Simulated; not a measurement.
The numbers below are computed, except where a source is named.
Ionisation of the berkelium ion Bk+, [Rn] 5f9 7s1, to Bk2+, [Rn] 5f9, under several functionals. Scalar-relativistic Kohn-Sham, spin-polarised, spherical densities, point nucleus; open shells are filled with parallel spins first (spin-orbit coupling, left out, can overturn this in heavy ions); a radial shooting solver on a logarithmic mesh with Libxc functionals.

[
 {"functional": "OLYP", "E(Bk+) (hartree)": "-32087.5149", "Exc (hartree)": "-530.7356", "IE (eV)": "12.147", "-e(HOMO) (eV)": "8.397", "<r> HOMO (bohr)": "1.263", "IE error (eV)": "+0.247"},
 {"functional": "exchange-only PBE", "E(Bk+) (hartree)": "-32071.2569", "Exc (hartree)": "-514.0443", "IE (eV)": "12.152", "-e(HOMO) (eV)": "7.061", "<r> HOMO (bohr)": "1.276", "IE error (eV)": "+0.252"},
 {"functional": "BP86", "E(Bk+) (hartree)": "-32080.3808", "Exc (hartree)": "-523.2150", "IE (eV)": "12.569", "-e(HOMO) (eV)": "8.538", "<r> HOMO (bohr)": "1.262", "IE error (eV)": "+0.669"},
 {"functional": "LDA (Slater exchange, Perdew-Wang correlation)", "E(Bk+) (hartree)": "-32061.6892", "Exc (hartree)": "-504.7380", "IE (eV)": "12.740", "-e(HOMO) (eV)": "8.721", "<r> HOMO (bohr)": "1.262", "IE error (eV)": "+0.840"},
 {"functional": "exchange-only LDA", "E(Bk+) (hartree)": "-32051.3304", "Exc (hartree)": "-494.2828", "IE (eV)": "12.019", "-e(HOMO) (eV)": "7.037", "<r> HOMO (bohr)": "1.267", "IE error (eV)": "+0.119"}
]

NIST Atomic Spectra Database: 11.9 eV (semi-empirical). Closest: exchange-only LDA. The Delta-SCF values span 0.72 eV, the total energies 36.18 hartree. The highest occupied level is 5f. Open shells are spherical and high-spin; term and fine-structure splittings are not resolved. Spin-orbit splitting is averaged out at the scalar-relativistic level.

Timing: 10 timed runs behind this needed 0.36 to 0.4 s of wall time each (median 0.37 s), on one thread (processor not recorded).
